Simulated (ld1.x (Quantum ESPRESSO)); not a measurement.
**Configuration tests for actinium (Ac) (TM)**

actinium (Ac), norm-conserving Troullier–Martins (Kleinman–Bylander form), made with ld1.x (Quantum ESPRESSO) 7.5 (PW91, scalar-relativistic). Core [Xe] 4f14 5d10, reference 5f0 6s2 6p6 6d1 7s1 7p0 (charge +1). Waves: 6s (bound): rc 2.80 bohr; 6d (bound): rc 3.80 bohr; 5f (bound, empty): rc 1.85 bohr; 6p (bound): rc 2.55 bohr. Local part: the p channel. Core correction: none.

Occupied shells without a wave of their own: 7s. They enter only through the test configuration that unscreens the potential.

Energies are relative to the spin-unpolarised reference configuration 5f0 6s2 6p6 6d1 7s1 7p0; without spin polarisation the order of configurations can differ from experiment. Not all tests gave a result: 1 of 7 tests not solved or not reliable. Left out of the table: 5f1 6s2 6p6 6d0 7s2 7p0 (all-electron atom not converged, printed error +1146 eV).

```
  valence configuration  charge  ΔE all-electron (eV)  error AE − PS (meV)
5f0 6s2 6p6 6d1 7s2 7p0       0                -6.303                 +935
5f0 6s1 6p6 6d1 7s2 7p0      +1                39.255                +1627
5f0 6s2 6p6 6d2 7s0 7p0      +1                 1.297                -1187
5f0 6s2 6p5 6d1 7s2 7p0      +1                18.061                +1555
```

What are ΔE and the potential's error for 5f0 6s2 6p6 6d1 7s0 7p0?

ΔE = 11.280 eV all-electron; the error (AE − PS) is -1602 meV.

What are ΔE and the potential's error for 5f0 6s2 6p6 6d0 7s0 7p0?

ΔE = 28.431 eV all-electron; the error (AE − PS) is -2111 meV.

Levels in the configuration 5f0 6s1 6p6 6d1 7s2 7p0:

```
level  all-electron (eV)  pseudo (eV)
   6s            -50.780      -49.992
   6p            -29.464      -28.635
   6d             -9.457       -8.908
   7s             -9.963      -11.286
```

These tests converged, but a pseudo level misses the all-electron one widely, so the file describes the atom poorly there or has found another state: 5f0 6s2 6p6 6d0 7s0 7p0: empty 7s by 2.6 eV. ld1.x printed “convergence not achieved” for 6 of the counted tests; their residual had stalled under 1e-8, short of the target of 1e-14. The 7s level has no wave, so the channel is fitted at the deeper level alone: the likely source of the large errors.

The potential misses its own reference levels by up to 1.2 eV, so it is not fit for use.

Cost: the run behind this took 5.8 s on one thread (processor not recorded).
